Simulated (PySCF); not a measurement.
(Cl2Al-mu-Me)2, C2H6Al2Cl4.
Geometry (PBE0-D3(BJ)/def2-SVP, Å), atoms numbered from 1 in this order:
```
atom  x, y, z in Å
Al1   -0.8698    0.9059    0.2012
Cl2   -2.9133    0.4760   -0.0776
Cl3   -0.2956    2.8372    0.7968
C4     0.1700    0.4973   -1.5739
Al5    0.7885   -0.9764   -0.2191
Cl6    2.8683   -0.7607   -0.0019
Cl7    0.0131   -2.8443   -0.8088
C8    -0.0554   -0.4092    1.6163
H9    -0.7515    0.9413   -2.0001
H10    0.3238   -0.3300   -2.2943
H11    0.9865    1.2235   -1.6982
H12    0.7086    0.1202    2.2041
H13    0.0475   -1.4955    1.8075
H14   -1.0402   -0.2293    2.0913
```

NICS = −σ at a ghost point: NICS(0) at the centroid of the ring atoms, NICS(1) 1 Å to either side along the normal of their mean plane, zz for the tensor component along that normal. Level: GIAO B3LYP/pcSseg-1 (pcSseg-2 on Al) (PySCF, non-relativistic, gas phase) on the PBE0-D3(BJ)/def2-SVP geometry, one conformer.

Ring bond lengths (Å): Al1–C4 2.097, C4–Al5 2.095, Al5–C8 2.098, C8–Al1 2.096.

Task: What do the NICS probes read (ppm)?

Result: 
| ring | type | NICS(0) | NICS(1), two faces | NICS(1)zz, two faces | rms pucker (Å) | centre to ring atoms, mean (Å) |
| --- | --- | --- | --- | --- | --- | --- |
| Al1–C4–Al5–C8 | 4-membered ring with 2 Al | -2.5 | -1.6 / -2.1 | 2.2 / 0.9 | 0.07 | 1.47 |

Task: What can be read from them?

Result: 
- Al1–C4–Al5–C8: mean NICS(1)zz 1.5 ppm, near zero. Al1, C4, Al5, C8 have four or more neighbours; no verdict on aromaticity is drawn.

Task: Give the inner angles of the rings.

Result: 
- Al1–C4–Al5–C8: Al1 104.9°, C4 74.7°, Al5 104.9°, C8 74.7°; sum 359.1° against 360° for a flat convex ring.

Task: How shielded are the nuclei of the rings and their hydrogens (means over atoms taken as equivalent)?

Result: 
| atoms | environment | σ isotropic (ppm) |
| --- | --- | --- |
| Al1 (×2) | aluminium bonded to 2 C and 2 Cl | 444.2 |
| C4 (×2) | carbon bonded to 2 Al and 3 H | 177.8 |
| H9 (×6) | hydrogen on carbon | 30.13 |

Task: How do the values depend on the level or the medium?

Result: 
```json
{"level": "B3LYP/pcSseg-1 (pcSseg-2 on Al), gas", "NICS(0), Al1–C4–Al5–C8": "-2.5", "mean NICS(1)zz, Al1–C4–Al5–C8": "1.5"}
{"level": "PBE/pcSseg-1 (pcSseg-2 on Al), gas", "NICS(0), Al1–C4–Al5–C8": "-2.6", "mean NICS(1)zz, Al1–C4–Al5–C8": "1.5"}
{"level": "PBE0/pcSseg-1 (pcSseg-2 on Al), gas", "NICS(0), Al1–C4–Al5–C8": "-2.6", "mean NICS(1)zz, Al1–C4–Al5–C8": "1.4"}
```

The geometry is the same throughout.

Wall-clock times with 14 atoms in the input: B3LYP/pcSseg-1 Al:pcSseg-2 NMR shielding, 35 s; PBE/pcSseg-1 Al:pcSseg-2 NMR shielding, 44 s; PBE0/pcSseg-1 Al:pcSseg-2 NMR shielding, 46 s. They ran on one thread of Arm Neoverse V2. Each time covers all that its run computed. The machines were shared, so the times are rough.
